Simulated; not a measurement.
Species: Zn12+. Configuration: [He] 2s2 2p5 3s2 3p6 3d1 (not the ground configuration). Method: scalar-relativistic Kohn-Sham, PBEsol, spin-polarised, spherical densities, finite nucleus; open shells are filled with parallel spins first; Fermi nuclear charge, rms radius 3.9283 fm; computed with a radial shooting solver on a logarithmic mesh with Libxc functionals.

Radial electron density D(r) = 4 pi r^2 rho(r):

```
   r/bohr * D(r) (the largest magnitude, 38.3, reaches the edge; | marks zero)
 0.002346 | *
 0.002624 | *
 0.002935 |  *
 0.003283 |  *
 0.003672 |   *
 0.004107 |    *
 0.004593 |     *
 0.005138 |      *
 0.005747 |        *
 0.006428 |         *
  0.00719 |           *
 0.008042 |             *
 0.008995 |                *
  0.01006 |                   *
  0.01125 |                      *
  0.01259 |                         *
  0.01408 |                             *
  0.01575 |                                 *
  0.01761 |                                     *
   0.0197 |                                         *
  0.02204 |                                            *
  0.02465 |                                               *
  0.02757 |                                                 *
  0.03083 |                                                   *
  0.03449 |                                                    *
  0.03858 |                                                   *
  0.04315 |                                                  *
  0.04826 |                                                *
  0.05398 |                                             *
  0.06086 |                                          *
  0.06808 |                                        *
  0.07614 |                                       *
  0.08517 |                                        *
  0.09526 |                                          *
   0.1066 |                                             *
   0.1192 |                                                 *
   0.1333 |                                                    *
   0.1491 |                                                      *
   0.1668 |                                                     *
   0.1865 |                                                  *
   0.2086 |                                            *
   0.2334 |                                    *
    0.261 |                             *
    0.292 |                       *
   0.3266 |                    *
   0.3653 |                    *
   0.4086 |                      *
    0.457 |                         *
   0.5111 |                          *
   0.5717 |                         *
   0.6395 |                      *
   0.7153 |                 *
      0.8 |           *
   0.8948 |       *
    1.001 |   *
    1.119 | *
    1.252 |*
    1.401 *
    1.567 *
    1.752 *
     1.96 *
```

D(r) has 3 maxima, at r = 0.0348, 0.153, 0.519 bohr, and minima at 0.0774, 0.345 bohr, inside which lie 2.14, 9.44 electrons.

The run behind this needed 0.17 s of wall time on one thread (processor not recorded).
